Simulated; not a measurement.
Program: an electronic-structure code.

The input (input.yaml):

```yaml
crystal:
  periodic: [false, false, false]
  atoms:
    - { symbol: Sn, position_ang: [0.034314, -0.008546, -0.406221] }
    - { symbol: Cl, position_ang: [0.107827, 0.110548, 1.968984] }
    - { symbol: H, position_ang: [1.631342, -0.078867, -1.00502] }
    - { symbol: H, position_ang: [-0.967694, 1.287176, -0.919435] }
    - { symbol: O, position_ang: [-0.752562, -1.763959, -0.906301] }
    - { symbol: H, position_ang: [-1.619631, -1.918149, -0.503546] }
    - { symbol: Si, position_ang: [0.024084, 0.037114, 5.79175] }
    - { symbol: H, position_ang: [-0.732639, -1.172397, 6.233407] }
    - { symbol: H, position_ang: [1.439422, -0.021145, 6.264692] }
    - { symbol: H, position_ang: [-0.644162, 1.283625, 6.27209] }
magnetization:
  spin_polarized: true
  initial_magnetization: 1
basis:
  gaussian: { orbitals: def2-SVP }
hamiltonian:
  xc: b3lyp
neb:
  order_check: false
  images: 7
  f_tol: 0.05
  max_iterations: 6
  final_atoms:
    - { symbol: H, position_ang: [-0.67848226, 1.29100749, 6.19939689] }
    - { symbol: H, position_ang: [1.37850268, -0.01808346, 6.13675147] }
    - { symbol: H, position_ang: [-0.78313454, -1.13383617, 5.9603774] }
    - { symbol: Si, position_ang: [-0.01243292, 0.09268688, 5.62327895] }
    - { symbol: H, position_ang: [-1.56679807, -1.91080537, -0.54520369] }
    - { symbol: O, position_ang: [-0.7552125, -1.81265788, -1.06339201] }
    - { symbol: H, position_ang: [-0.8282976, 1.19233213, -0.64155081] }
    - { symbol: H, position_ang: [1.42593143, -0.0776425, -1.87414348] }
    - { symbol: Cl, position_ang: [0.05413387, 0.29608983, 3.54953405] }
    - { symbol: Sn, position_ang: [0.28609091, -0.16369094, -0.55464877] }
  initial_path: idpp
```

Launched with:

```bash
$ dft run input.yaml --threads 4 --pin off --max-ram 5120MiB --backend cpu --events-out ev --progress --plain --runs-dir out
```

**Question.** What happens when this is run?

**Answer.** The program refused the input.

```
Error: 8 input errors — fix all and re-run
  1. invalid value for `neb.final_atoms`: atom 0 is H but atom 0 of crystal.atoms is Sn — the final endpoint must list the same atoms in the same order
  2. invalid value for `neb.final_atoms`: atom 1 is H but atom 1 of crystal.atoms is Cl — the final endpoint must list the same atoms in the same order
  3. invalid value for `neb.final_atoms`: atom 3 is Si but atom 3 of crystal.atoms is H — the final endpoint must list the same atoms in the same order
  4. invalid value for `neb.final_atoms`: atom 4 is H but atom 4 of crystal.atoms is O — the final endpoint must list the same atoms in the same order
  5. invalid value for `neb.final_atoms`: atom 5 is O but atom 5 of crystal.atoms is H — the final endpoint must list the same atoms in the same order
  6. invalid value for `neb.final_atoms`: atom 6 is H but atom 6 of crystal.atoms is Si — the final endpoint must list the same atoms in the same order
  7. invalid value for `neb.final_atoms`: atom 8 is Cl but atom 8 of crystal.atoms is H — the final endpoint must list the same atoms in the same order
  8. invalid value for `neb.final_atoms`: atom 9 is Sn but atom 9 of crystal.atoms is H — the final endpoint must list the same atoms in the same order
```

The B3LYP/def2-SVP path search behind this (10 atoms in its input) lasted 0.02 s of wall time on 4 threads of Arm Neoverse V2. The host was shared, and the program was a development build.
